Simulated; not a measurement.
Input (PBE0/def2-QZVPP): A basis named .json is the Basis Set Exchange file of that set.

Input:
```yaml
crystal:
  periodic: [false, false, false]
  atoms:
    - {symbol: O, position_ang: [-0.00000000, -0.00000000, -1.03556991]}
    - {symbol: Si, position_ang: [0.00000000, 0.00000000, 0.45356387]}
    - {symbol: H, position_ang: [0.00000000, 0.00000000, 1.93466511]}
basis:
  gaussian:
    orbitals: def2-QZVPP.json
hamiltonian:
  xc: {name: PBE0}
total_charge: 1
```

Output:

```
WARN dft: RAYON_NUM_THREADS=1 ignored (pool sized by the plan → 1); use --threads N
Functional definition: PBE0
integrals: 0.04 GiB planned
617 factors; their error is unknown
mean field: 0.47 GiB planned
mean field evaluation 1: about -9902.4174 eV, gradient 1.2e2 eV
mean field evaluation 2: about -9699.0254 eV, gradient 2.1e2 eV
mean field evaluation 4: about -9925.9333 eV, gradient 1.2e1 eV
mean field evaluation 8: about -9926.2103 eV, gradient 7.3e-2 eV
mean field evaluation 16: about -9926.2159 eV, gradient 5.1e-6 eV
mean field -9926.21589616 eV, -364.7817059530 hartree, gradient 5.1e-6 eV, S^2 0.000000; 0 other end points of the search recorded, 0 dependent functions left out
reference -9926.21591946 eV, -364.7817068092 hartree; 11, 11 occupied and 146, 146 virtual orbitals, 617 factors
Total energy: -9926.21591946 eV, -364.7817068092 hartree
```
